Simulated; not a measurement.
Reactions of FH$_{6}$NOSi$_{2}$ (`N[SiH](F)[SiH2]O`).

Calculated with an electronic-structure code (gas phase, PBE0-D4/def2-TZVP geometries, no zero-point term in ΔE). CCSD(T)/CBS adds triple-zeta CCSD(T) − MP2 to the extrapolated MP2 energy (def2 sets, frozen cores). This one scheme is used for every species. Functionals use def2-TZVPP. def2 core potentials past Kr. For Cd, Ge, Sn outer-core shells are correlated without core-valence functions, which leaves a few kJ/mol of doubt a bond. Scalar relativity is left out up to krypton. Each species was taken in one conformer, which may not be the lowest.

```csv
reaction,CCSD/CBS(def2) (kcal/mol),MP2/CBS(def2) (kcal/mol),PBE0-D4 (kcal/mol)
`N[SiH](F)[SiH2]O` + `[NH2][GeH2][NH2]` → `[NH2][GeH2][NH][SiH](N)F` + `O[SiH3]`,-26.8,-28.4,-23.0
`N[SiH](F)[SiH2]O` + `[SiH3]C1CCC1` → `N[SiH](F)[SiH2][SiH3]` + `OC1CCC1`,30.7,33.8,25.8
`N[SiH](F)[SiH2]O` + `CCC[SiH2]Cl` → `C[SiH](N)[SiH2]O` + `FCC[SiH2]Cl`,46.0,47.5,42.1
`N[SiH](F)[SiH2]O` + `C[S][Cd][OH]` → `O[SiH2][SiH](O)F` + `C[S][Cd][NH2]`,-5.6,-6.3,-5.3
`N[SiH](F)[SiH2]O` + `[OH][SnH2][Cl]` → `O[SiH2][SiH](F)Cl` + `[NH2][SnH2][OH]`,15.6,14.8,16.0
`N[SiH](F)[SiH2]O` + SiH₄ → `N[SiH](F)[SiH2][SiH3]` + H₂O,16.4,16.9,12.5
`N[SiH](F)[SiH2]O` + `BCC#CF` → `B[SiH2][SiH](N)F` + `OCC#CF`,45.7,48.3,41.4
`N[SiH](F)[SiH2]O` + `C[SiH](N)[GeH2][NH2]` → `C[Si@H](N)[Si@@H](N)F` + `[NH2][GeH2][SiH2]O`,-0.8,-1.2,-1.8
`N[SiH](F)[SiH2]O` + `O[SiH](S)CCl` → `N[SiH](F)CCl` + `O[SiH2][SiH](O)S`,-1.5,-1.2,-1.4
`N[SiH](F)[SiH2]O` + `NC[SiH3]` → `NC([SiH3])[SiH2]O` + `N[SiH2]F`,-4.8,-6.8,-2.6
```

Problem. Give the CCSD(T)/CBS values in the same order. (Best estimate.)

Solution. Computed: -26.6, 30.4, 45.4, -5.7, 15.1, 15.6, 44.9, -1.2, -1.3, -5.0 kcal/mol.

Largest T1 diagnostic: 0.015, for `C[S][Cd][OH]`.

Wall times of runs on species here (3 to 15 atoms): PBE0-D4/def2-TZVPP single point (30 runs), 0.2 to 5.5 s each on 2 to 4 threads, plus one NVIDIA H100 GPU for 3 of the runs; CCSD(T)/def2-TZVPP single point (30 runs), 0.3 s to 18 min each on 2 to 4 threads, plus one NVIDIA H100 GPU for 3 of the runs. They ran on various AMD EPYC, Arm Neoverse and Intel Xeon processors (where recorded). Some hosts and some GPUs were shared, and the program was a development build.
